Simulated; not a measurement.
The numbers below are computed, except where a source is named.
Task: Isoelectronic series with 36 electrons, all held in the configuration [Kr], which need not be the ground one along the series. Code: a radial shooting solver on a logarithmic mesh with Libxc functionals. Model: Dirac Kohn-Sham, PBEsol, spin-unpolarised, spherical densities, finite nucleus; Fermi nuclear charge, rms radius of each element as measured or else 0.836 A^(1/3) + 0.57 fm. Total energies (hartree) and orbital eigenvalues (eV) (* marks an orbital that is empty in some or all of the ions):

ion,E (hartree),5s1/2*,4d5/2*,4d3/2*,4p3/2,4p1/2
Dy30+,-11702.4869,-746.7240,-1073.310,-1084.048,-1211.201,-1261.541
Lu35+,-13878.6734,-980.6147,-1407.415,-1423.614,-1568.868,-1644.089
Os40+,-16276.1058,-1247.653,-1784.698,-1808.183,-1971.742,-2080.662
Tl45+,-18907.9770,-1549.236,-2205.213,-2238.187,-2420.308,-2574.116
Rn50+,-21790.0288,-1887.061,-2669.055,-2714.144,-2915.133,-3127.976
Pa55+,-24942.8020,-2263.277,-3176.343,-3236.638,-3456.844,-3746.618
Cm60+,-28389.9322,-2680.410,-3727.221,-3806.332,-4046.141,-4435.519
Sg70+,-36300.7309,-3651.043,-4960.339,-5090.235,-5370.549,-6054.100
Rg75+,-40854.6256,-4213.433,-5642.873,-5806.037,-6107.308,-7004.844
Lv80+,-45892.9379,-4835.134,-6369.556,-6572.199,-6894.922,-8070.265

Estimate the row of Md65+.

Result: E (hartree) -32162.8095; 5s1/2* -3141.681; 4d5/2* -4321.836; 4d3/2* -4423.940; 4p3/2 -4683.775; 4p1/2 -5201.661.

Timing: 11 timed runs behind this took 0.09 s of wall time each, on one thread (processor not recorded).
